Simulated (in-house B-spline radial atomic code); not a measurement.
Radial electron density of Fm⁶⁺, [Rn] 5f8. Level of theory: scalar-relativistic (X2C) SCAN, spin-polarised, spherical fractional occupations, Fermi nucleus of rms radius 5.88517 fm; calculated with a radial B-spline atomic code at the basis-set limit.

One-electron X2C: radii and densities carry no picture-change correction, so inner-shell <1/r> comes out high (for 1s by about 2 % at Z = 33, 5 % at 54, 10 % at 75, 30 % at 118) and <r> low.

Columns: r (bohr), 4πr²n(r) (electrons per bohr), bar.

```
  0.0002    10.87 ##
0.000248    14.01 ###
0.000308    17.92 ####
0.000382    22.69 #####
0.000473    28.48 ######
0.000587    35.58 ########
0.000729    44.16 ##########
0.000904     54.3 ############
 0.00112    66.09 ##############
 0.00139    79.69 #################
 0.00172    94.59 #####################
 0.00214    110.9 ########################
 0.00265    127.1 ############################
 0.00329    142.3 ###############################
 0.00408    154.6 ##################################
 0.00507    162.1 ###################################
 0.00628    163.1 ####################################
 0.00779    157.2 ##################################
 0.00967    145.9 ################################
   0.012      134 #############################
  0.0149    128.5 ############################
  0.0185    136.3 ##############################
  0.0229    158.3 ##################################
  0.0284      186 #########################################
  0.0352      202 ############################################
  0.0437    193.5 ##########################################
  0.0542    169.1 #####################################
  0.0672      158 ##################################
  0.0834    176.5 ######################################
   0.103    196.9 ###########################################
   0.128    178.5 #######################################
   0.159    136.4 ##############################
   0.197    127.8 ############################
   0.245    146.4 ################################
   0.304    130.4 ############################
   0.377    82.04 ##################
   0.467    54.83 ############
    0.58    51.57 ###########
   0.719    43.71 ##########
   0.892    29.71 ######
    1.11    19.63 ####
    1.37    12.63 ###
     1.7    6.169 #
    2.11    1.922 
    2.62   0.3377 
    3.25  0.02967 
    4.03 0.001185 
       5 1.436e-05
```

On this grid the curve has 4 maxima, near 0.00628, 0.0352, 0.103, 0.245 bohr.

The 6p up radial function P(r) = rR(r), positive near the nucleus:

```
r (bohr)         P
0.000308  0.001218
0.000473  0.002105
0.000729  0.003676
 0.00112  0.006471
 0.00172   0.01152
 0.00265   0.02073
 0.00408   0.03712
 0.00628   0.06504
 0.00967    0.1085
  0.0149    0.1646
  0.0229    0.2067
  0.0352      0.17
  0.0542  -0.01546
  0.0834     -0.25
   0.128   -0.1584
   0.197    0.2996
   0.304    0.1876
   0.467   -0.5067
   0.719   -0.1074
    1.11    0.9127
     1.7    0.8152
    2.62      0.21
    4.03   0.01237
```

The run behind this took 0.61 s of wall time on one thread (processor not recorded).
